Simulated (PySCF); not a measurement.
# SMILES Ic1ncc[nH]1, C₃H₃IN₂: shieldings with and without spin–orbit coupling

Molfile (atoms numbered from 1):
```
C3H3IN2
     RDKit          3D

  9  9  0  0  0  0  0  0  0  0999 V2000
    2.6499   -0.0575    0.5618 I   0  0  0  0  0  0  0  0  0  0  0  0
    0.5790    0.0439    0.4340 C   0  0  0  0  0  0  0  0  0  0  0  0
   -0.1471    1.1150    0.5673 N   0  0  0  0  0  0  0  0  0  0  0  0
   -1.4407    0.6962    0.4042 C   0  0  0  0  0  0  0  0  0  0  0  0
   -1.4826   -0.6566    0.1680 C   0  0  0  0  0  0  0  0  0  0  0  0
   -0.1721   -1.0632    0.1902 N   0  0  0  0  0  0  0  0  0  0  0  0
   -2.2759    1.3922    0.4650 H   0  0  0  0  0  0  0  0  0  0  0  0
   -2.3031   -1.3472   -0.0097 H   0  0  0  0  0  0  0  0  0  0  0  0
    0.1777   -2.0026    0.0547 H   0  0  0  0  0  0  0  0  0  0  0  0
  1  2  1  0
  2  3  2  0
  3  4  1  0
  4  5  2  0
  5  6  1  0
  6  2  1  0
  4  7  1  0
  5  8  1  0
  6  9  1  0
M  END
```

Calculated values (PySCF integrals, density fitting): GIAO shieldings, PBE/pcSseg-1 (x2c-TZVPall-2c with s functions decontracted on I), isolated molecule, finite nuclei, PBE0-D3(BJ)/def2-SVP geometry.

Isotropic shieldings, SFX2C-1e:
| atoms | σ (ppm) |
| --- | --- |
| I1 | 3359 |
| N3 | -48.8 |
| N6 | 65.9 |
| C2 | 53.6 |
| C4 | 44.0 |
| C5 | 59.2 |
| H7 | 24.06 |
| H8 | 24.21 |
| H9 | 23.32 |

(1) Give the shieldings of the two-component calculation and the changes.

(2) How much does spin–orbit coupling lower the total energy, and what happens to the HOMO–LUMO gap?

## Answers

(1) 
```json
{"atoms": "I1", "place against the nearest atom past Zn": "itself", "spin change": "+1315", "σ, full (ppm)": "4674"}
{"atoms": "N3", "place against the nearest atom past Zn": "2 bonds away", "spin change": "-1.2", "σ, full (ppm)": "-50.0"}
{"atoms": "N6", "place against the nearest atom past Zn": "2 bonds away", "spin change": "-1.6", "σ, full (ppm)": "64.3"}
{"atoms": "C2", "place against the nearest atom past Zn": "bonded", "spin change": "+48.8", "σ, full (ppm)": "102.4"}
{"atoms": "C4", "place against the nearest atom past Zn": "3 bonds away", "spin change": "+0.8", "σ, full (ppm)": "44.9"}
{"atoms": "C5", "place against the nearest atom past Zn": "3 bonds away", "spin change": "-0.2", "σ, full (ppm)": "59.0"}
{"atoms": "H7", "place against the nearest atom past Zn": "4 bonds away", "spin change": "+0.13", "σ, full (ppm)": "24.19"}
{"atoms": "H8", "place against the nearest atom past Zn": "4 bonds away", "spin change": "+0.11", "σ, full (ppm)": "24.32"}
{"atoms": "H9", "place against the nearest atom past Zn": "3 bonds away", "spin change": "-0.02", "σ, full (ppm)": "23.31"}
```

Spin change: spin–orbit X2C less spin-free X2C; at a heavy nucleus it also holds the spin-dependent field terms, which shield all compounds of the element alike (a few ppm at F already). Among H and C the largest spin change is at C2 (bonded): shielded by 48.8 ppm, so its chemical shift falls against a spin-free estimate.

(2) With screened-nuclear spin–orbit coupling the energy falls by 33.3 eV, nearly all of it in the cores of the heavy atoms; the gap goes from 3.86 to 3.84 eV.

Run times: of two timed runs behind this (inputs of 9 atoms), the shorter needed 24 s of wall time and the longer 60 s, on one thread of Intel Xeon Platinum 8375C. The hosts were shared, so the times are rough.
